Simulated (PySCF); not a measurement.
Al(CF3)(F)(OH) (CHAlF₄O), SMILES F[C](F)(F)[Al]([OH])[F]. Atoms are numbered in the order given.

```xyz
8

Al    -0.0184     0.2500     0.9779
C      0.0057    -0.2217    -0.9697
F     -0.4762     0.7556    -1.7540
F     -0.7282    -1.3210    -1.2240
F      1.2551    -0.4830    -1.3985
F     -0.5576     1.7451     1.4442
O      0.5216    -0.9128     2.0601
H      0.5930    -0.8890     3.0146
```

Coordinates come from a PBE0-D3(BJ)/def2-SVP optimisation. The values are those of a single conformer.

Level of theory: PBE/def2-TZVP (PySCF).

ESP charges are fitted to the potential on shells at 1.4 to 2.0 van der Waals radii. Atomic charges (e):

| atom | Mulliken | meta-Löwdin | Löwdin | IAO | ESP fit |
|---|---|---|---|---|---|
| Al1 | 0.61 | 1.16 | 0.05 | 1.29 | 0.99 |
| C2 | 0.24 | 0.48 | -0.79 | 0.45 | 0.24 |
| F3 | -0.13 | -0.25 | 0.21 | -0.26 | -0.17 |
| F4 | -0.13 | -0.25 | 0.21 | -0.26 | -0.15 |
| F5 | -0.13 | -0.25 | 0.21 | -0.26 | -0.15 |
| F6 | -0.29 | -0.51 | 0.01 | -0.54 | -0.42 |
| O7 | -0.48 | -0.74 | -0.08 | -0.79 | -0.81 |
| H8 | 0.32 | 0.36 | 0.18 | 0.38 | 0.45 |
